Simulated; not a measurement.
Ideal-gas functions of `Cl[SiH2]C1=CS1` at 600 K and 1 bar, from a frequency run at PBE0-D4/def2-TZVP.

Molar mass 122.65 g/mol, point group Cs (symmetry number 1), electronic degeneracy 1, moments of inertia 58.296, 479.712, 532.004 u Å². Harmonic wavenumbers (cm⁻¹, unscaled): 58, 77, 188, 205, 434, 556, 596, 672, 705, 713, 770, 855, 944, 983, 1826, 2258, 2264, 3300.

Use S(trans) = R[1.5 ln M + 2.5 ln T − 1.1517]; rotational temperatures θ = 24.2544 K / I; S(rot) = R[ln(√π/σ · √(T³/θAθBθC)) + 1.5]; for each mode x = 1.438777 ν̃/T, S = R[x/(eˣ − 1) − ln(1 − e⁻ˣ)] and H = RT x/(eˣ − 1); 1 cm⁻¹ = 0.0119627 kJ/mol; R = 8.31446 J/(mol·K).

Q: By hand: the entropy, in J/(mol·K).

A: Translation 183.4. Rotation: θ = 0.4161, 0.0506, 0.0456 K, giving 125.9. Vibration, mode by mode: 24.72, 22.37, 15.01, 14.30, 8.35, 6.51, 6.02, 5.19, 4.87, 4.80, 4.30, 3.66, 3.10, 2.88, 0.57, 0.24, 0.24, 0.03, in all 127.2. Electronic 0.0. Sum 436.5 J/(mol·K).

Q: By hand: H − E and G − E in kJ/mol, counted from the electronic energy.

A: Zero-point energy ½ × 17404 × 0.0119627 = 104.1; thermal vibration 36.6; translation, rotation and pV give 4 RT = 20.0. H − E = 160.7 kJ/mol, and G − E = 160.7 − 600 × 436.5/1000 = -101.2 kJ/mol.

Vibration gives 29 % of the entropy, 47.1 J/(mol·K) of it from the modes under 150 cm⁻¹: soft modes count most, and the harmonic formula is weakest for them. The sum counts one conformer and one mirror image; others add a mixing term.

Wall-clock times of runs on this molecule (8 atoms): PBE0-D4/def2-TZVP relaxation, 69 s; PBE0-D4/def2-TZVP vibrational analysis, 3.8 min. They ran on 2 threads of Arm Neoverse V1. The hosts were shared, so the times are rough. The program was a development build.
